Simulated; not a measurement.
Reaction (isomerisation): `[CH3][GeH]([F])[N]=C=O` → `C[O][GeH]([F])[C]#N`

Gas-phase electronic energies from the program, PBE0-D4/def2-TZVP geometries. CCSD(T)/CBS is the MP2 limit (def2-TZVPP, def2-QZVPP) plus CCSD(T) − MP2 in def2-TZVPP, frozen cores. DFT in def2-TZVPP. For Ge outer-core shells are correlated without core-valence functions, which leaves a few kJ/mol of doubt a bond. Scalar relativity is left out up to krypton. One conformer a species, not always the lowest.

CCSD(T)/CBS gives +114.3 kJ/mol.

(1) Another level gave +139.0 kJ/mol. Which?
A. LDA (SPW92)/def2-TZVPP
B. MP2/def2-TZVPP
C. PBE-QIDH/def2-TZVPP
D. BHLYP/def2-TZVPP

(2) What do rigid-rotor, harmonic-oscillator terms from PBE0-D4/def2-TZVP frequencies (298.15 K, 1 bar) make of the CCSD(T)/CBS value? (Best estimate.)

Largest T1 diagnostic among the species: 0.014.

## Answers

(1) C. PBE-QIDH 139.0, LDA (SPW92) 172.1, BHLYP 131.1, MP2/def2-TZVPP 119.7 kJ/mol.

(2) Computed: ΔZPE = +0.1 kJ/mol, ΔH = +115.0 kJ/mol, ΔS = -5 J/(mol·K), ΔG = +116.5 kJ/mol. Modes under 50 cm⁻¹ make the entropy rough.

From BLYP to BHLYP (50 % exact exchange), in def2-TZVPP and without D4, ΔE moves by −6.3 kJ/mol. Leaving LDA and LC-ωPBE aside and taking each functional with its dispersion term where it has one, the values, not all of them listed here, spread over 28.5 kJ/mol, from ωB97M-V to PBE-D4. LDA lies +16.7 kJ/mol from PBE without D4.

CCSD(T)/CBS has its own doubt, a few kJ/mol and more with outer-core shells, so smaller differences from it don't rank the levels.

Wall times of runs on species here (10 atoms): PBE-D4/def2-TZVPP single point (2 runs), 2.5 to 2.8 s each; B97M-V/def2-TZVPP single point (2 runs), 8.5 to 10 s each; PBE0-D4/def2-TZVP relaxation (2 runs), 42 s to 2.7 min each; CCSD(T)/def2-TZVPP single point (2 runs), 3.8 to 6.2 min each. They ran on 4 threads of Arm Neoverse V2 or Intel Xeon at 2.8 GHz. The hosts were shared with other jobs. The program was a development build.
